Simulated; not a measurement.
Basis-set extrapolation for `C1=NCO[SiH2]1` (PBE0-D4/def2-TZVP geometry, frozen core). Multiplicity 1, RHF reference.

```csv
,def2-TZVPP,def2-QZVPP
HF,-496.999708,-497.018575
MP2 correlation,-0.868505,-0.930969
CCSD(T) correlation,-0.939802,not run
```

Energies in hartree. Use E(X) = E(∞) + A·exp(−7.88·√X) for Hartree–Fock and E(X) = E(∞) + B·X^(−2.97) for correlation, with X = 3 and 4, and add CCSD(T) minus MP2 of the smaller set to the MP2 limit.

Question: What is the CCSD(T) energy at the basis-set limit?

Answer: HF limit: -497.018575 + (-0.018867) × 0.13774 = -497.02117. MP2 limit: -0.930969 + (-0.062464) × 0.74074 = -0.97724. Higher-order term: -0.939802 − (-0.868505) = -0.07130. Total: -498.06971 hartree, 81.7 kcal/mol below CCSD(T)/def2-TZVPP.

Wall times of runs on this molecule (10 atoms): PBE0-D4/def2-TZVPP single point, 1.8 s; CCSD(T)/def2-TZVPP single point, 73 s. They ran on 4 threads of Arm Neoverse V2. The hosts were shared with other jobs. The program was a development build.
